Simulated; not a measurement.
The numbers below are computed, except where a source is named.
Lv, 116 electrons, occupied as [Rn] 5f14 6d9 7s2 7p4 7d1 (a chosen configuration; the ground configuration is not known). Level of theory: scalar-relativistic Kohn-Sham, r2SCAN, spin-polarised, spherical densities, finite nucleus; open shells are filled with parallel spins first (spin-orbit coupling, left out, can overturn this in heavy ions); meta-GGA in the generalised Kohn-Sham scheme; Fermi nuclear charge, rms radius 6.12 fm (estimated from 0.836 A^(1/3) + 0.57 fm) (a radial shooting solver on a logarithmic mesh with Libxc functionals).

Local quantities along the radius. ELF = 1/(1 + alpha^2) is the electron localisation function; alpha = (tau - tau_W)/tau_unif compares the Pauli kinetic energy density with that of the uniform gas (summed over spins); r v_xc is r times the local exchange-correlation potential of spin up (hartree bohr, multiplicative part alone). tau is taken from the large components.

r (bohr)     ELF    alpha   r v_xc
0.000616   1.000  0.01137  -0.2043
0.0007346  1.000  0.01314  -0.2218
0.0008759  1.000  0.01536  -0.2417
0.001045   1.000  0.01819  -0.2639
0.001246   1.000  0.02188  -0.2885
0.001485   0.999  0.02678  -0.3153
0.001771   0.999  0.03343  -0.3445
0.002112   0.998  0.04269  -0.3757
0.002518   0.997  0.05600  -0.4090
0.003003   0.994  0.07569  -0.4442
0.003581   0.989   0.1058  -0.4815
0.00427    0.977   0.1534  -0.5214
0.005091   0.949   0.2308  -0.5641
0.006071   0.886   0.3583  -0.6024
0.007182   0.766   0.5524  -0.6072
0.008564   0.581   0.8497  -0.5528
0.01021    0.412    1.195  -0.5290
0.01218    0.335    1.410  -0.5939
0.01452    0.364    1.322  -0.6826
0.01731    0.487    1.027  -0.7574
0.02065    0.640   0.7508  -0.8916
0.02462    0.738   0.5955  -0.9860
0.02936    0.755   0.5699   -1.046
0.03501    0.676   0.6918   -1.071
0.04174    0.500    1.000   -1.020
0.04978    0.357    1.341  -0.9950
0.05936    0.389    1.253   -1.081
0.07078    0.562   0.8824   -1.350
0.0844     0.686   0.6766   -1.512
0.1006     0.653   0.7287   -1.526
0.12       0.459    1.085   -1.384
0.1431     0.342    1.388   -1.259
0.1706     0.491    1.018   -1.632
0.2035     0.675   0.6933   -1.867
0.2426     0.675   0.6946   -1.832
0.2893     0.459    1.086   -1.540
0.345      0.292    1.556   -1.346
0.4114     0.480    1.042   -1.691
0.4906     0.646   0.7395   -1.889
0.585      0.598   0.8194   -1.793
0.6975     0.474    1.054   -1.629
0.8318     0.443    1.121   -1.576
0.9918     0.516   0.9679   -1.562
1.183      0.549   0.9073   -1.505
1.41       0.499    1.001   -1.400
1.682      0.447    1.112   -1.316
1.989      0.457    1.089   -1.284
2.372      0.518   0.9656   -1.233
2.829      0.551   0.9029   -1.157
3.373      0.478    1.046   -1.011
4.022      0.247    1.744  -0.6035
4.796      0.066    3.769  -0.5832
5.719      0.033    5.400  -0.5617
6.819      0.042    4.764  -0.5494
8.132      0.053    4.216  -0.5473
9.697      0.050    4.350  -0.5397
11.56      0.036    5.174  -0.5101
13.79      0.019    7.220  -0.4458
16.44      0.007    12.24  -0.3457
19.61      0.001    26.04  -0.2298
23.38      0.000    70.98  -0.1270

On this mesh the ELF has minima near r = 0.012, 0.050, 0.14, 0.34, 0.83, 1.7 bohr, which separate the shells, and maxima near 0.029 (0.75), 0.084 (0.69), 0.20 (0.68), 0.49 (0.65), 1.2 (0.55), 2.8 (0.55).

Self-consistent cycle (total energy in hartree, residual of the potential): 1: -51647.49371, 2e+01; 2: -51651.48362, 1e+01; 3: -51651.06330, 2e+00; 4: -51650.79078, 3e-01; 5: -51650.91892, 2e-02; 6: -51650.93873, 3e-03; 7: -51650.93942, 6e-04; 8: -51650.93958, 7e-05; 9: -51650.93955, 2e-05; 10: -51650.93955, 9e-06.

Run time: the run behind this took 0.47 s of wall time on one thread of Arm Neoverse N1. The host was shared with other jobs, which can slow a run.
